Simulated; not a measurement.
Born–Oppenheimer molecular dynamics of BFH4SSi (8 atoms, charge 0, multiplicity 1). It starts at the highest image of a converged band. Of that band: A structure lower than the first end lies on the path between it and the top, so the climb from that side starts below the end, which may itself be a saddle point or a shallow side well. A vibrational analysis at the climbing image gives one clearly imaginary mode, 406i cm⁻¹: a first-order saddle point.

Method: RKS PBE-D4/6-31G*.

```
ensemble                      : NVE (velocity Verlet)
time step                     : 0.5 fs
steps asked                   : 200
starting velocities drawn for : 300 K
seed                          : 7006
```

First frame:

```xyz
8
Properties=species:S:1:pos:R:3
F -1.523 -1.437 0.512
B -0.883 -0.331 0.926
Si 0.640 0.440 0.002
S 1.595 -0.177 -1.822
H -1.294 0.316 1.860
H -0.906 0.850 -0.259
H 1.167 1.779 0.398
H 1.296 -1.497 -1.672
```

Q: What does the run give?

A: All steps were run.

```
steps done                                               : 200
time covered                                             : 100 fs
mean temperature over the second half                    : 189 K
spread of the potential energy over the second half      : 5.1 meV per atom
mean potential energy of the second half above the start : 10.8 meV per atom
```

The conserved energy stayed within 0.1 meV per atom of its start (net change 0.049 meV per atom), so the integration is sound. A run of 0.1 ps of so small a system gives no equilibrium averages. The orbitals stay closed-shell, which can raise the energy where a bond breaks towards radicals; this wasn't checked here.

Q: What happens to the structure?

A: The step under study would form B2–H6 and break Si3–H6. These pairs go: B2–H6 1.67 → 1.33 Å, Si3–H6 1.62 → 1.83 Å. In the last frame they stand as after the step (other bonds may differ from the relaxed reactants and products). These pairs come and go: their bonding changes 4 times, last at 98 of 100 fs, so the outcome isn't settled. It ends as one piece, BFH4SSi. Pairs count as bonded within 1.25 times the sum of covalent radii (0.12 Å more for H–H). Another seed would give other details.

Q: How do temperature and energy run in time?

A: 
```csv
time (fs),T (K),potential energy less start (eV),conserved less start (meV/atom)
0.0,300,0.000,0.00
5.0,190,0.086,0.06
10.0,144,0.121,0.10
15.0,241,0.046,0.05
20.0,254,0.036,0.02
25.0,191,0.085,0.04
30.0,204,0.075,0.07
35.0,221,0.062,0.05
40.0,148,0.119,0.05
45.0,222,0.061,0.03
50.0,254,0.036,0.05
55.0,173,0.100,0.08
60.0,208,0.071,0.04
65.0,221,0.061,0.03
70.0,147,0.119,0.04
75.0,104,0.153,0.08
80.0,169,0.102,0.06
85.0,163,0.107,0.04
90.0,167,0.104,0.04
95.0,251,0.038,0.06
100.0,272,0.022,0.05
```

Run time: 12 min on 1 thread of Arm Neoverse N1, with other jobs on the host, peak memory 0.15 GiB.
